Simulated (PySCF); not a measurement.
A geometry optimisation, step by step.

Compound: Cu(AsH3)(SMe), CH₆AsCuS (singlet state).
Bonds: Cu1–As2, Cu1–S6, S6–C7. Hydrogens: H3, H4, H5 on As2; H8, H9, H10 on C7.

Computed by this run: PBE0-D3(BJ)/def2-SVP geometry optimisation, gas phase (PySCF 2.14.0); density fitting, grid level 1; the optimiser is geomeTRIC in internal coordinates, started from a GFN2-xTB structure with every atom displaced at random (about 0.03 Å). The frame can shift and turn from step to step; on so coarse a grid that alone can change the energy by a few meV, and forces under 0.02 eV/Å are noise.

Step 0: E = -117415.7859 eV, largest atomic force 2.662 eV/Å
```
atom  x, y, z in Å  |  force x, y, z in eV/Å
Cu1     0.376   -0.890    0.080   -0.184   0.247  -0.575
As2     0.300   -0.827    2.379    0.546  -0.774  -0.752
H3      0.995    0.217    3.126    0.675   1.020   0.326
H4      0.928   -1.912    3.219   -0.092  -0.247  -0.048
H5     -0.917   -0.665    3.174   -1.038  -0.073   0.405
S6      0.306   -0.715   -2.122    0.410  -0.881   0.560
C7     -0.352    0.928   -2.425    0.341  -0.582   2.146
H8     -1.332    1.020   -2.014   -1.203   0.164   0.472
H9     -0.438    1.078   -3.445    0.022   0.431  -2.627
H10     0.259    1.687   -1.966    0.523   0.697   0.094
```

Step 1: E = -117416.0341 eV, largest atomic force 0.386 eV/Å
```
atom  x, y, z in Å  |  force x, y, z in eV/Å
Cu1     0.372   -0.882    0.080   -0.130   0.178  -0.257
As2     0.320   -0.820    2.374    0.089   0.087   0.365
H3      1.051    0.299    3.111   -0.119  -0.151  -0.165
H4      0.912   -1.951    3.192   -0.026   0.014  -0.059
H5     -0.977   -0.710    3.163    0.122  -0.012  -0.165
S6      0.315   -0.748   -2.089    0.082  -0.155   0.225
C7     -0.358    0.920   -2.393   -0.103  -0.010   0.182
H8     -1.375    1.041   -1.986    0.032  -0.013  -0.042
H9     -0.413    1.061   -3.481    0.026   0.043  -0.018
H10     0.278    1.712   -1.968    0.027   0.018  -0.066
```

Step 2: E = -117416.0472 eV, largest atomic force 0.162 eV/Å
```
atom  x, y, z in Å  |  force x, y, z in eV/Å
Cu1     0.360   -0.863    0.078   -0.084   0.111  -0.082
As2     0.325   -0.814    2.371    0.057  -0.019   0.106
H3      1.045    0.305    3.095   -0.023  -0.032  -0.035
H4      0.911   -1.952    3.177    0.002   0.004  -0.017
H5     -0.975   -0.709    3.139    0.009   0.002  -0.054
S6      0.316   -0.758   -2.075    0.038  -0.068   0.065
C7     -0.357    0.913   -2.376   -0.040   0.024   0.000
H8     -1.376    1.037   -1.974    0.049  -0.014  -0.027
H9     -0.408    1.057   -3.468   -0.001   0.009   0.065
H10     0.283    1.707   -1.961   -0.006  -0.018  -0.021
```

Step 3: E = -117416.0513 eV, largest atomic force 0.073 eV/Å
```
atom  x, y, z in Å  |  force x, y, z in eV/Å
Cu1     0.344   -0.837    0.079   -0.037   0.050   0.038
As2     0.329   -0.810    2.372    0.024  -0.045  -0.028
H3      1.044    0.305    3.097    0.012   0.015   0.027
H4      0.915   -1.957    3.163    0.004   0.004   0.003
H5     -0.976   -0.711    3.127   -0.019   0.003   0.008
S6      0.317   -0.764   -2.065    0.015  -0.026  -0.041
C7     -0.356    0.908   -2.372    0.009   0.020  -0.053
H8     -1.374    1.033   -1.973    0.006  -0.001   0.002
H9     -0.405    1.052   -3.463   -0.007  -0.009   0.034
H10     0.286    1.703   -1.962   -0.007  -0.010   0.009
```

Step 4: E = -117416.0526 eV, largest atomic force 0.054 eV/Å
```
atom  x, y, z in Å  |  force x, y, z in eV/Å
Cu1     0.333   -0.815    0.086   -0.013   0.024   0.046
As2     0.331   -0.809    2.379    0.007  -0.025  -0.048
H3      1.047    0.299    3.114    0.011   0.013   0.028
H4      0.918   -1.964    3.157    0.004  -0.001   0.005
H5     -0.975   -0.718    3.133   -0.014   0.000   0.021
S6      0.316   -0.762   -2.059    0.006  -0.009  -0.041
C7     -0.355    0.908   -2.379    0.016   0.006  -0.034
H8     -1.374    1.035   -1.983   -0.008   0.003   0.009
H9     -0.403    1.046   -3.470   -0.004  -0.008   0.003
H10     0.286    1.704   -1.973   -0.003  -0.002   0.011
```

Step 5: E = -117416.0540 eV, largest atomic force 0.040 eV/Å
```
atom  x, y, z in Å  |  force x, y, z in eV/Å
Cu1     0.313   -0.774    0.102    0.016  -0.007   0.018
As2     0.334   -0.808    2.396   -0.018   0.010  -0.035
H3      1.053    0.283    3.156    0.003   0.001   0.013
H4      0.926   -1.980    3.144    0.001  -0.006  -0.002
H5     -0.969   -0.735    3.159    0.003  -0.004   0.021
S6      0.313   -0.755   -2.046   -0.007   0.012  -0.004
C7     -0.356    0.910   -2.401    0.011  -0.015   0.004
H8     -1.376    1.043   -2.012   -0.013   0.004   0.007
H9     -0.398    1.029   -3.493    0.002  -0.002  -0.026
H10     0.283    1.712   -2.002    0.002   0.006   0.004
```

Step 6: E = -117416.0545 eV, largest atomic force 0.031 eV/Å
```
atom  x, y, z in Å  |  force x, y, z in eV/Å
Cu1     0.305   -0.753    0.113    0.019  -0.011  -0.004
As2     0.334   -0.808    2.407   -0.022   0.018  -0.011
H3      1.056    0.272    3.181   -0.001  -0.003   0.001
H4      0.930   -1.990    3.135    0.002  -0.006  -0.006
H5     -0.965   -0.747    3.179    0.008  -0.004   0.011
S6      0.311   -0.749   -2.037   -0.009   0.013   0.015
C7     -0.356    0.912   -2.414    0.004  -0.016   0.012
H8     -1.378    1.050   -2.030   -0.006   0.002   0.002
H9     -0.394    1.017   -3.508    0.003   0.001  -0.018
H10     0.281    1.719   -2.022    0.002   0.005  -0.001
```

Step 7: E = -117416.0548 eV, largest atomic force 0.023 eV/Å
```
atom  x, y, z in Å  |  force x, y, z in eV/Å
Cu1     0.299   -0.735    0.123    0.012  -0.006  -0.015
As2     0.333   -0.807    2.416   -0.016   0.013   0.010
H3      1.060    0.261    3.202   -0.002  -0.004  -0.006
H4      0.934   -1.998    3.124    0.002  -0.004  -0.008
H5     -0.960   -0.758    3.200    0.007  -0.002   0.001
S6      0.308   -0.742   -2.027   -0.005   0.005   0.018
C7     -0.357    0.914   -2.425   -0.002  -0.007   0.006
H8     -1.380    1.057   -2.046    0.002   0.000  -0.002
H9     -0.391    1.006   -3.521    0.001   0.002  -0.001
H10     0.279    1.725   -2.040    0.001   0.001  -0.003
```

Question: Summarise the path.

Answer: The energy falls by 25.95 kJ/mol from step 0 to step 7; nine tenths of that is first reached at step 1. It falls at every step. The largest force goes from 2.662 to 0.023 eV/Å. Among the bonds C7–H9 changes most, from 1.035 to 1.100 Å; the atoms move by 0.105 Å rms after alignment.

Question: Follow the three bonds and two angles with the largest change from start to end.

Answer: 
| step | E above end (kJ/mol) | largest force (eV/Å) | C7–H9 (Å) | Cu1–S6 (Å) | As2–H3 (Å) | H3–As2–H4 (°) | As2–Cu1–S6 (°) |
| --- | --- | --- | --- | --- | --- | --- | --- |
| 0 | 25.95 | 2.662 | 1.035 | 2.210 | 1.459 | 91.8 | 172.8 |
| 1 | 2.00 | 0.386 | 1.099 | 2.174 | 1.526 | 95.7 | 174.2 |
| 2 | 0.74 | 0.162 | 1.102 | 2.156 | 1.515 | 96.7 | 175.5 |
| 3 | 0.34 | 0.073 | 1.102 | 2.145 | 1.510 | 97.2 | 177.2 |
| 4 | 0.22 | 0.054 | 1.101 | 2.145 | 1.510 | 97.3 | 178.4 |
| 5 | 0.08 | 0.040 | 1.100 | 2.148 | 1.511 | 97.2 | 179.4 |
| 6 | 0.03 | 0.031 | 1.100 | 2.149 | 1.512 | 97.1 | 178.4 |
| 7 | 0.00 | 0.023 | 1.100 | 2.150 | 1.512 | 97.0 | 177.8 |

The cost below is that of the whole optimisation. On one thread, Arm Neoverse V1 (aarch64), no GPU, shared host with 64 logical CPUs at a one-minute load of 44, this took 63 s of wall time and 0.51 GiB of memory at its peak.
